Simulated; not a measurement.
Np IV, 90 electrons, occupied as [Rn] 5f3.5 7p0.5 (fractional occupations, a model configuration). Method: scalar-relativistic Kohn-Sham, TASK exchange with Perdew-Wang LDA correlation, spin-unpolarised, spherical densities, finite nucleus; meta-GGA in the generalised Kohn-Sham scheme; Fermi nuclear charge, rms radius 5.7436 fm; computed with a radial shooting solver on a logarithmic mesh with Libxc functionals.

Normalised radial functions P(r) = r R(r), r in bohr:

r              5s       5p       5d
0.001025   0.1568   0.0059   0.0000
0.001411   0.1896   0.0097   0.0001
0.001959   0.2257   0.0164   0.0002
0.002698   0.2600   0.0270   0.0004
0.003716   0.2872   0.0443   0.0009
0.005117   0.2973   0.0717   0.0021
0.007047   0.2755   0.1136   0.0047
0.009704   0.2041   0.1742   0.0106
0.01347    0.0647   0.2560   0.0239
0.01855   -0.1310   0.3445   0.0510
0.02555   -0.3373   0.4086   0.1029
0.03518   -0.4449   0.3855   0.1924
0.04845   -0.3123   0.2011   0.3217
0.06672    0.1034  -0.1548   0.4552
0.09262    0.5609  -0.5147   0.4872
0.1276     0.5096  -0.4894   0.2662
0.1757    -0.2309   0.1018  -0.2248
0.2419    -0.8804   0.7570  -0.6668
0.3331    -0.3759   0.5601  -0.5360
0.4588     0.9208  -0.5309   0.2631
0.6318     1.5102  -1.3633   1.0822
0.877      0.9674  -1.1484   1.2067
1.208      0.3042  -0.4902   0.7363
1.663      0.0454  -0.1088   0.2680
2.291      0.0029  -0.0115   0.0557
3.154      0.0001  -0.0004   0.0054
4.344      0.0000  0.0000   0.0002
6.03       0.0000  0.0000   0.0000
8.304      0.0000  0.0000   0.0000
11.44      0.0000  0.0000   0.0000

5s: eigenvalue -360.59 eV, 4 radial nodes at r = 0.0151, 0.0624, 0.162, 0.367 bohr, <r> = 0.655 bohr, 90 % of the charge inside 0.925 bohr. 5p: eigenvalue -250.65 eV, 3 radial nodes at r = 0.0588, 0.168, 0.398 bohr, <r> = 0.737 bohr, 90 % of the charge inside 1.05 bohr. 5d: eigenvalue -134.93 eV, 2 radial nodes at r = 0.154, 0.420 bohr, <r> = 0.862 bohr, 90 % of the charge inside 1.26 bohr.

The calculation behind this needed 0.19 s of wall time on one thread (processor not recorded).
